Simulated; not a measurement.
All-electron atom: neutral darmstadtium in [Hg] 5f14 6p5 6d9 7s1 7p1 (a chosen configuration; the ground configuration is not known). All-electron calculation, scalar-relativistic Kohn-Sham, LDA (Slater exchange, VWN5 correlation), spin-unpolarised, spherical densities, finite nucleus; Fermi nuclear charge, rms radius 6.05 fm (estimated from 0.836 A^(1/3) + 0.57 fm). Program: a radial shooting solver on a logarithmic mesh with Libxc functionals.

Local quantities along the radius. ELF = 1/(1 + alpha^2) is the electron localisation function; alpha = (tau - tau_W)/tau_unif compares the Pauli kinetic energy density with that of the uniform gas; -r V(r) is the screened charge that the Kohn-Sham potential presents (atomic units); s = |grad rho|/(2 (3 pi^2)^(1/3) rho^(4/3)) is the reduced gradient. tau is taken from the large components.

| r (bohr) | ELF | alpha | -r V(r) | s |
|---|---|---|---|---|
| 0.00145 | 0.999 | 0.02550 | 108.7 | 0.8412 |
| 0.002013 | 0.999 | 0.03679 | 108.2 | 0.7731 |
| 0.002794 | 0.997 | 0.05774 | 107.5 | 0.7380 |
| 0.003879 | 0.990 | 0.1010 | 106.6 | 0.7348 |
| 0.005428 | 0.960 | 0.2050 | 105.3 | 0.7608 |
| 0.007535 | 0.824 | 0.4619 | 103.7 | 0.7913 |
| 0.01046 | 0.494 | 1.012 | 101.6 | 0.7380 |
| 0.01452 | 0.335 | 1.409 | 98.91 | 0.4933 |
| 0.02016 | 0.524 | 0.9527 | 95.44 | 0.2937 |
| 0.02798 | 0.742 | 0.5899 | 91.08 | 0.3338 |
| 0.03884 | 0.664 | 0.7115 | 85.72 | 0.4606 |
| 0.05436 | 0.359 | 1.337 | 79.09 | 0.3852 |
| 0.07546 | 0.540 | 0.9227 | 71.48 | 0.1935 |
| 0.1047 | 0.679 | 0.6871 | 62.84 | 0.3461 |
| 0.1454 | 0.351 | 1.359 | 53.47 | 0.3528 |
| 0.2019 | 0.597 | 0.8216 | 43.71 | 0.1755 |
| 0.2802 | 0.635 | 0.7586 | 34.27 | 0.4427 |
| 0.389 | 0.296 | 1.544 | 25.68 | 0.3439 |
| 0.5443 | 0.648 | 0.7370 | 17.80 | 0.2722 |
| 0.7556 | 0.502 | 0.9959 | 11.54 | 0.4745 |
| 1.049 | 0.450 | 1.105 | 7.083 | 0.4936 |
| 1.456 | 0.502 | 0.9956 | 4.131 | 0.5885 |
| 2.021 | 0.412 | 1.194 | 2.348 | 0.7852 |
| 2.806 | 0.282 | 1.597 | 1.376 | 1.144 |
| 3.895 | 0.128 | 2.612 | 0.8624 | 1.675 |
| 5.451 | 0.069 | 3.678 | 0.5849 | 2.339 |
| 7.567 | 0.036 | 5.185 | 0.4058 | 4.230 |
| 10.5 | 0.004 | 15.44 | 0.2354 | 10.80 |
| 14.58 | 0.000 | 106.5 | 0.09660 | 39.13 |

On this mesh the ELF has minima near r = 0.015, 0.054, 0.15, 0.39, 0.89 bohr, which separate the shells, and maxima near 0.033 (0.75), 0.10 (0.68), 0.24 (0.70), 0.54 (0.65), 1.5 (0.50).

Self-consistent cycle (total energy in hartree, residual of the potential): 1: -44651.60884, 2e+01; 2: -44655.42667, 1e+01; 3: -44652.44969, 2e+00; 4: -44651.32664, 2e-01; 5: -44651.29450, 3e-02; 6: -44651.29875, 8e-03; 7: -44651.29921, 1e-03; 8: -44651.29922, 7e-04; 9: -44651.29924, 2e-04; 10: -44651.29924, 4e-05; 11: -44651.29924, 1e-05; 12: -44651.29924, 2e-07; 13: -44651.29924, 9e-08; 14: -44651.29924, 4e-09.

Cost: the calculation behind this took 0.2 s of wall time on one thread of Intel Xeon Platinum 8375C. The host was shared with other jobs.
